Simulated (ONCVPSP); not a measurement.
## bismuth: ONCV pseudisation with PW91, scalar-relativistic reference atom.

Bi (Z = 83), optimised norm-conserving Vanderbilt (ONCV), made with ONCVPSP 4.0.1 (PW91, scalar-relativistic). Core [Xe] 4f14 5d10, reference 6s1.5 6p3.5. Waves: 6s: rc 1.50 bohr, ncon 4, nbas 8, qcut 5 1/bohr, local; 6p: rc 2.30 bohr, ncon 4, nbas 7, qcut 3.1 1/bohr, 1 projector. Local part: the s channel. Core correction: Teter function fitted to the true core (icmod 2), fcfact 0.2.

**Question.** Is a potential produced?

**Answer.** No. ONCVPSP 4.0.1 stopped with "optimize: ERROR ps0norm > uunorm, code will stop": the continuity conditions at rc already need more norm inside rc than the all-electron wave has, so norm conservation cannot be met. It happened in the s channel.

The ONCVPSP run behind this lasted 0.38 s of wall time on one thread (processor not recorded).
